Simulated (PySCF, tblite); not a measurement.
Isomers of C5H9FS2Si. Computed values, GFN2-xTB/tblite, gas phase, harmonic and unscaled. Against measured fundamentals such values can be off by several per cent, at times by over 20. Modes of hydrogen on silicon can be 10 to 20 % off. One conformer each.

Electronic energies: PBE0/pcSseg-1 single points on the GFN2-xTB geometries (PySCF, gas phase).

```tsv
SMILES	electronic energy, lowest = 0 (kcal/mol)
C=C[C@@H]1[SiH2]SCS[C@@H]1F	36.9
C/C(=C\F)[SiH]1SCCS1	6.6
CS[C@@H]1C[Si@@H](F)CC1=S	0.0
```

**Question.** How do GFN2-xTB zero-point energies change the relative energies?

**Answer.** 
```
                     SMILES  ZPE (kcal/mol)  of it from modes above 1550 cm⁻¹  electronic (kcal/mol)  with ZPE, lowest = 0 (kcal/mol)  lowest mode (cm⁻¹)  rings
  CS[C@@H]1C[Si@@H](F)CC1=S            80.0                              37.7                    0.0                              0.0                  35      1
       C/C(=C\F)[SiH]1SCCS1            80.9                              40.2                    6.6                              7.5                  29      1
C=C[C@@H]1[SiH2]SCS[C@@H]1F            78.7                              39.5                   36.9                             35.6                  58      1
```

The zero-point energies span 2.2 kcal/mol, from `C=C[C@@H]1[SiH2]SCS[C@@H]1F` to `C/C(=C\F)[SiH]1SCCS1`. The order is unchanged.

**Question.** And how do the electronic energies of GFN2-xTB itself compare?

**Answer.** `CS[C@@H]1C[Si@@H](F)CC1=S` 0.0; `C/C(=C\F)[SiH]1SCCS1` 8.9; `C=C[C@@H]1[SiH2]SCS[C@@H]1F` 31.4 kcal/mol, lowest = 0. Against the energies above, taken from the same isomer `CS[C@@H]1C[Si@@H](F)CC1=S`, the largest difference is 5.5 kcal/mol.

**Question.** What do entropy and thermal enthalpy add at 298.15 K and 1 bar (rigid rotor, harmonic oscillator, one conformer each)?

**Answer.** 
```csv
SMILES,point group,symmetry number,S (cal/(mol K)),H − H(0) (kcal/mol),ZPE + H − H(0) − TS (kcal/mol)
CS[C@@H]1C[Si@@H](F)CC1=S,C1,1,107.4,7.75,55.7
C/C(=C\F)[SiH]1SCCS1,C1,1,108.9,7.84,56.3
C=C[C@@H]1[SiH2]SCS[C@@H]1F,C1,1,103.8,7.53,55.3
```

Wall-clock times with 18 atoms in the input: PBE0/pcSseg-1 NMR shielding in PySCF (3 runs), 39 to 97 s each. They ran on one thread of various Arm Neoverse and Intel Xeon processors. The hosts were shared with other jobs.
